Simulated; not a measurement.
Reactions of `C[O][Al]([OH])[SH]`.

Computed with an electronic-structure code on PBE0-D4/def2-TZVP structures; ΔE is electronic, products minus reactants. CCSD(T)/CBS adds triple-zeta CCSD(T) − MP2 to the extrapolated MP2 energy (def2 sets, frozen cores). This one scheme is used for every species, atoms too. DFT in def2-TZVPP. B3LYP here is the variant with VWN-RPA as its local correlation; programs differ in this. No spin–orbit coupling; open shells (•) take unrestricted orbitals. Spin–orbit coupling would lower the free atoms: a little for Al, C, O, S. For Ga, Ge outer-core shells are correlated without core-valence functions, so the limit isn't a true one: a few kJ/mol of doubt a bond, and 10 to 20 or more in all where bonds break to atoms. Scalar relativity is left out up to krypton. One conformer a species, not always the lowest. Close contacts that the SMILES don't draw, and that count in the energies: O···Ga 2.20 Å in `[CH3][GaH][O]CO`.

```csv
reaction,PBE0-D4 (kJ/mol),B2PLYP (kJ/mol),B3LYP-D4 (kJ/mol)
`C[O][Al]([OH])[SH]` + `[CH2]1[CH2][GeH2]1` → `C[CH]1[CH2][GeH2]1` + `[OH][Al]([OH])[SH]`,-62,-60,-57
`C[O][Al]([OH])[SH]` + silanol → `[OH][Al]([SH])[O][SiH3]` + CH₃OH,-31,-31,-31
`C[O][Al]([OH])[SH]` + `O[SiH]([SiH3])Cl` → `C[O][Al]([OH])[SiH3]` + `O[SiH](S)Cl`,24,28,28
`C[O][Al]([OH])[SH]` + H₂S → `C[O][Al]([SH])[SH]` + H₂O,9,23,20
`C[O][Al]([OH])[SH]` → `[OH][AlH][SH]` + `C=O`,239,224,227
`C[O][Al]([OH])[SH]` + NH₃ → `[NH2][Al]([OH])[SH]` + CH₃OH,40,43,44
`C[O][Al]([OH])[SH]` → Al• + C• + 5 H• + 2 O• + S•,3701,3686,3712
`C[O][Al]([OH])[SH]` + `[CH3][GaH][O]CF` → `C[O][Al]([F])[SH]` + `[CH3][GaH][O]CO`,-50,-49,-44
`C[O][Al]([OH])[SH]` + `[AlH2][CH2]Cl` → `C[O][Al]([OH])[CH2]Cl` + `[AlH2][SH]`,-22,-22,-23
`C[O][Al]([OH])[SH]` + `OCF` → `C[O][Al]([OH])[F]` + `OCS`,-55,-67,-63
```

Task: Give the CCSD(T)/CBS values in the same order. (An estimate is asked.)

Result: The calculation gave: -68, -32, 28, 15, 234, 41, 3748, -55, -21, -70 kJ/mol.

Largest T1 diagnostic: 0.018, for Al•.

Wall-clock times of runs on species here (3 to 12 atoms): PBE0-D4/def2-TZVPP single point (26 runs), 0.2 to 6.5 s each on 2 to 4 threads, plus one NVIDIA H100 GPU for one of the runs; PBE0-D4/def2-TZVP vibrational analysis (20 runs), 0.8 s to 4 min each on 2 to 4 threads. They ran on various AMD EPYC, Arm Neoverse and Intel Xeon processors (where recorded). Some hosts and some GPUs were shared, and the program was a development build.
